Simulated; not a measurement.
Values are calculated unless marked as measured or tabulated.
Species: the thallium ion Tl+. Configuration: [Hg] (the NIST ground configuration). Level of theory: scalar-relativistic Kohn-Sham, MS2 meta-GGA, spin-unpolarised, spherical densities, finite nucleus; meta-GGA in the generalised Kohn-Sham scheme; Fermi nuclear charge, rms radius 5.4759 fm (a radial shooting solver on a logarithmic mesh with Libxc functionals).

Local quantities along the radius. ELF = 1/(1 + alpha^2) is the electron localisation function; alpha = (tau - tau_W)/tau_unif compares the Pauli kinetic energy density with that of the uniform gas; -r V(r) is the screened charge that the Kohn-Sham potential presents (atomic units); 4 pi r^2 rho is in e/bohr; r v_xc is r times the local exchange-correlation potential (hartree bohr, multiplicative part alone). tau is taken from the large components.

r (bohr),ELF,alpha,-r V(r),4 pi r^2 rho,r v_xc
0.001349,0.999,0.02478,80.33,17.90,-0.1595
0.001828,0.999,0.02838,80.07,27.04,-0.1960
0.002498,0.999,0.03440,79.72,40.08,-0.2434
0.003413,0.998,0.04468,79.24,57.07,-0.3020
0.004662,0.996,0.06342,78.60,76.94,-0.3733
0.006319,0.990,0.09945,77.78,96.01,-0.4588
0.008632,0.968,0.1808,76.71,109.8,-0.5736
0.01179,0.875,0.3788,75.27,112.5,-0.6564
0.01598,0.597,0.8221,73.11,105.2,-0.3649
0.02183,0.344,1.382,70.88,100.1,-0.5593
0.02983,0.430,1.152,67.90,114.6,-0.6299
0.04043,0.684,0.6796,64.55,143.2,-0.9534
0.05523,0.719,0.6247,60.08,151.3,-0.9600
0.07545,0.439,1.131,54.85,126.8,-0.9237
0.1031,0.408,1.204,48.94,124.0,-0.9892
0.1397,0.694,0.6635,42.86,143.2,-1.405
0.1908,0.554,0.8965,35.67,110.0,-1.125
0.2607,0.303,1.517,28.68,79.72,-1.174
0.3534,0.677,0.6914,22.21,94.96,-1.650
0.4827,0.628,0.7689,15.83,68.75,-1.347
0.6595,0.316,1.473,11.10,32.60,-1.220
0.8938,0.562,0.8832,7.585,23.60,-1.311
1.221,0.631,0.7653,4.796,15.46,-1.203
1.668,0.440,1.129,3.124,7.043,-1.072
2.279,0.364,1.323,2.208,2.683,-0.8807
3.089,0.343,1.385,1.715,0.7892,-0.6450
4.22,0.227,1.848,1.423,0.1254,-0.4158
5.765,0.059,3.978,1.222,0.008063,-0.2218
7.813,0.004,16.54,1.069,0.0001637,-0.06903

On this mesh the ELF has minima near r = 0.025, 0.088, 0.26, 0.66 bohr, which separate the shells, and maxima near 0.047 (0.74), 0.16 (0.70), 0.41 (0.72), 1.0 (0.66).

Time and hardware: the run behind this took 0.2 s on one thread of Arm Neoverse N1. The host was shared with other jobs.
